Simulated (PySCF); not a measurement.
## SbAt⁺: frontier orbitals

PW91 at R = 2.688 Å; basis Sb def2-SVP with ECP28, At def2-SVP with ECP60; scalar-relativistic core potentials; PySCF 2.14. State: ²Π (doublet), unpaired electrons π ↑. Only the outer orbitals are listed, counted within each symmetry, core potentials removing the inner ones.

```
spin  orbital  occ.  ε (eV)  on Sb (%)            main shells (%)
   α       7σ     1  -25.55          6                    93 At s
   α       8σ     1  -19.88         88                    88 Sb s
   α       9σ     1  -13.83         44           54 At p, 36 Sb p
   α       5π     1  -12.86         26           74 At p, 25 Sb p
   α       5π     1  -12.71         28           71 At p, 27 Sb p
   α       6π     1  -10.69         72           72 Sb p, 28 At p
   α       6π     0  -10.73         74           74 Sb p, 25 At p
   α      10σ     0   -8.18         63           61 Sb p, 35 At p
   α      11σ     0   -2.04         89  70 Sb s, 11 Sb p, 11 At d
   β       7σ     1  -25.50          5                    94 At s
   β       8σ     1  -19.32         87            86 Sb s, 8 At p
   β       9σ     1  -13.65         43   56 At p, 34 Sb p, 9 Sb s
   β       5π     1  -12.80         19           81 At p, 18 Sb p
   β       5π     1  -12.38         14           85 At p, 14 Sb p
   β       6π     0  -10.39         81           81 Sb p, 18 At p
   β       6π     0   -9.65         85           85 Sb p, 14 At p
   β      10σ     0   -7.94         65           63 Sb p, 33 At p
```

Question: Which are the highest filled and the lowest empty level, where do they sit, and how wide is the gap?

Answer: Highest filled α 6π at -10.69 eV (in %: 72 Sb p, 28 At p); lowest empty α 6π at -10.73 eV (in %: 74 Sb p, 25 At p); the gap at PW91 is -0.04 eV. Both belong to one degenerate shell, split only by its one-sided filling, so this is no excitation gap.

| Item | Value |
| --- | --- |
| bond order (Mayer) | 1.89 |
| ⟨S²⟩ | 0.759 |
| charge on Sb (Mulliken, basis-dependent) | 0.67 |
| charge on Sb (Löwdin, basis-dependent) | 0.58 |
| dipole moment (positive dipole points towards At; it is taken about the centre of mass and depends on that origin) | -3.19 D |

These are scalar-relativistic numbers at best; spin–orbit coupling would shift them, the dissociation energy most. The state was picked by a PBE0 search and need not be the measured ground state.
